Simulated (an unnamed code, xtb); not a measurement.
One start, two levels: InBr3 (intended: SMILES [Br][In]([Br])[Br]), bond In1-Br4 stretched by 0.9 A.

```xyz
4

In    -0.0885    -0.1986     0.0572
Br     1.3907    -2.0353     0.8627
Br    -2.5465    -0.5650    -0.1174
Br     1.2443     2.7987    -0.8025
```
Charge 0, spin multiplicity 1.

With GFN2-xTB as run in xtb 6.7.1 the first stationary point (minimum) lies 28.5 kcal/mol below the start; the intended bonds are there; point group D3h.

Task: What does PBE0-D3(BJ)/def2-TZVP with def2 ECPs, restricted (unnamed code) give from the same start?

Result: The same connectivity: the first stationary point (not tested (no Hessian)) lies 44.8 kcal/mol below the start; the intended bonds are there; point group D3h.
Bond lengths (Å): In1–Br2 2.437, In1–Br3 2.437, In1–Br4 2.437; angles (°): Br2–In1–Br3 120.0, Br2–In1–Br4 120.0, Br3–In1–Br4 120.0.  Bonds are judged by distance (1.2 times the sum of covalent radii, 1.32 for bridging hydrogen, 1.5 where pieces are held stiffly; atoms across a flat four-ring of two O, N, S or halogen bridges, and doubly bridged s-block atoms, are not joined).
